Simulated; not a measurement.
Values are calculated unless marked as measured or tabulated.
All-electron atom: Es24+ in [Xe] 4f14 5d7.

Level of theory: non-relativistic Kohn-Sham, PBE, spin-polarised, spherical densities, point nucleus; open shells are filled with parallel spins first (spin-orbit coupling, left out, can overturn this in heavy ions); relativity is left out, which matters for an element this heavy (a radial shooting solver on a logarithmic mesh with Libxc functionals).

Energy parts (eV):
part                       energy
total                  -825593.13
kinetic                 825466.19
electron-nucleus      -1913517.44
Hartree                 275166.02
exchange-correlation    -12707.89

Orbitals (lengths in bohr, moments of r in powers of bohr):
| orbital | occ. | eigenvalue (eV) | <r^2> |
|---|---|---|---|
| 1s up | 1 | -117584.2 | 0.0003113 |
| 1s down | 1 | -117584.2 | 0.0003113 |
| 2s up | 1 | -21191.28 | 0.004753 |
| 2s down | 1 | -21190.16 | 0.004753 |
| 2p up | 3 | -20572.35 | 0.003483 |
| 2p down | 3 | -20571.47 | 0.003483 |
| 3s up | 1 | -5906.488 | 0.02828 |
| 3s down | 1 | -5905.978 | 0.02828 |
| 3p up | 3 | -5599.395 | 0.02570 |
| 3p down | 3 | -5598.908 | 0.02570 |
| 3d up | 5 | -5026.111 | 0.01930 |
| 3d down | 5 | -5025.363 | 0.01930 |
| 4s up | 1 | -1967.256 | 0.1229 |
| 4s down | 1 | -1966.546 | 0.1228 |
| 4p up | 3 | -1821.582 | 0.1222 |
| 4p down | 3 | -1820.798 | 0.1221 |
| 4d up | 5 | -1549.288 | 0.1185 |
| 4d down | 5 | -1548.317 | 0.1184 |
| 4f up | 7 | -1170.077 | 0.1054 |
| 4f down | 7 | -1169.091 | 0.1052 |
| 5s up | 1 | -843.9788 | 0.4534 |
| 5s down | 1 | -839.5183 | 0.4533 |
| 5p up | 3 | -781.4731 | 0.4755 |
| 5p down | 3 | -777.0075 | 0.4756 |
| 5d up | 5 | -668.3436 | 0.5247 |
| 5d down | 2 | -663.9226 | 0.5255 |

The highest occupied level is 5d down at -663.92 eV. For comparison, the ionisation energy in NIST's Atomic Spectra Database is 672 eV (theoretical). In exact Kohn-Sham theory the highest level is minus the ionisation energy, but local and semilocal functionals leave it too shallow, through self-interaction and a potential that decays too fast; potentials with the right tail come closer. The spin density at the nucleus is -3.475 e/bohr^3 (1s -0.262, 2s -0.973, 3s -1.162, 4s 0.351, 5s -1.428).

Timing: the run behind this took 0.29 s (wall time) on one thread (processor not recorded).
